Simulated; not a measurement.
Compare A (`BOC(F)Cl`) with its isomer B (`OBC(F)Cl`).

Gas-phase electronic energies from the program, PBE0-D4/def2-TZVP geometries. CCSD(T)/CBS adds triple-zeta CCSD(T) − MP2 to the extrapolated MP2 energy (def2 sets, frozen cores). DFT in def2-TZVPP. B3LYP here is the variant with VWN-RPA as its local correlation; programs differ in this. Each species was taken in one conformer, which may not be the lowest.

**Question.** Which isomer does CCSD(T)/CBS put lower? Give the gap. (Estimate.)

**Answer.** The calculation gave: B, by 15.0 kcal/mol.

**Question.** Give E(B) − E(A) in kcal/mol with CCSD(T)/def2-TZVPP, CCSD(T)/def2-SVP, r2SCAN-D4, HF/def2-TZVPP, ωB97M-V, B3LYP, PBE0-D4. (Best estimate.)

**Answer.** The calculation gave: CCSD(T)/def2-TZVPP -14.1, CCSD(T)/def2-SVP -13.1, r2SCAN-D4 -14.6, HF/def2-TZVPP -11.2, ωB97M-V -14.5, B3LYP -14.3, PBE0-D4 -14.8. None reverses the order clearly.

**Question.** Does the order hold for the free energy at 298.15 K (harmonic terms from PBE0-D4)? (An estimate is asked.)

**Answer.** The program gave: Yes: G(B) − G(A) = -14.1 kcal/mol, for one conformer each.

Largest T1 diagnostic: 0.013.

At CCSD(T), def2-SVP lies +1.9 kcal/mol from the extrapolated value and def2-TZVPP +0.9 kcal/mol. From BLYP to BHLYP (50 % exact exchange), in def2-TZVPP and without D4, E(B) − E(A) moves by +1.0 kcal/mol.

Wall-clock times of runs on species here (8 atoms): PBE0-D4/def2-TZVPP single point (2 runs), 3.6 to 4 s each; r2SCAN-D4/def2-TZVPP single point (2 runs), 6.5 to 7 s each; PBE0-D4/def2-TZVP relaxation (2 runs), 39 to 54 s each; PBE0-D4/def2-TZVP vibrational analysis (2 runs), 2.3 to 2.7 min each. They ran on 2 threads of Arm Neoverse V1. The hosts were shared with other jobs. The program was a development build.
